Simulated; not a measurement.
Abridged output of a molecular run:

```
Functional definition: HF
1641 factors; integrals over basis functions are off by at most 1.1e-3 eV
mean field evaluation 1: about -33059.5132 eV, gradient 3.8e1 eV
mean field evaluation 2: about -33059.8902 eV, gradient 3.8e1 eV
mean field evaluation 4: about -33063.5788 eV, gradient 4.0e0 eV
mean field evaluation 8: about -33063.6432 eV, gradient 2.1e-1 eV
mean field -33063.64341987 eV, -1215.0664843376 hartree, gradient 8.4e-6 eV, S^2 0.000000; 0 other end points of the search recorded, 0 dependent functions left out
18 core orbitals not correlated: weight in the atoms' cores, before any rotation towards them, 1.000 or more for the frozen orbitals, at most 0.000 for the correlated occupied ones
reference -33063.64341987 eV, -1215.0664843376 hartree; 17, 17 occupied and 240, 240 virtual orbitals, 1641 factors
second order -26.32812966 eV of doubles, -0.00000000 eV of singles
cycle   1  -26.75567414 eV  change   -4.3e-1 eV  update   1.2e-1
cycle   2  -27.46885701 eV  change   -7.1e-1 eV  update   3.6e-2
cycle   3  -27.62612185 eV  change   -1.6e-1 eV  update   1.7e-2
cycle   4  -27.61711338 eV  change    9.0e-3 eV  update   4.4e-3
cycle   5  -27.61708211 eV  change    3.1e-5 eV  update   1.9e-3
cycle   6  -27.61858058 eV  change   -1.5e-3 eV  update   5.4e-4
cycle   7  -27.61868472 eV  change   -1.0e-4 eV  update   1.9e-4
cycle   8  -27.61870732 eV  change   -2.3e-5 eV  update   5.5e-5
cycle   9  -27.61875444 eV  change   -4.7e-5 eV  update   2.0e-5
cycle  10  -27.61876690 eV  change   -1.2e-5 eV  update   7.1e-6
perturbative correction -1.16493486 eV, -0.0428105664 hartree
Total energy: -33092.42712162 eV, -1216.1242658668 hartree
```

Its atoms:

```xyz
10

F     2.0630   -2.0067   -1.7175
Si    2.2030   -0.7507   -0.7455
C     0.5386   -0.2293   -0.2175
C    -0.5561    0.1427    0.1523
Si   -2.2097    0.6824    0.6934
Cl   -2.0116    2.3019    1.9299
H     2.8515    0.3482   -1.4911
H     2.9908   -1.1591    0.4364
H    -3.0072    1.0807   -0.4851
H    -2.8624   -0.4100    1.4446
```

Q: Which basis set was used?
A. def2-TZVPPD
B. def2-TZVPP
C. def2-SVPD
D. cc-pV(Q+d)Z

A: B. It gives 275 functions.

Q: Write the keys of the input that set method, charge and spin (a neutral closed shell needs none for the last two).

A: 
```yaml
correlation: {method: ccsd_t}
```

Wall times of runs on this molecule (10 atoms): CCSD(T)/def2-SVP single point, 7.5 s; CCSD(T)/def2-TZVPP single point, 3.1 min. They ran on 4 threads of Intel Xeon Platinum 8259CL. The hosts were shared with other jobs. The program was a development build.
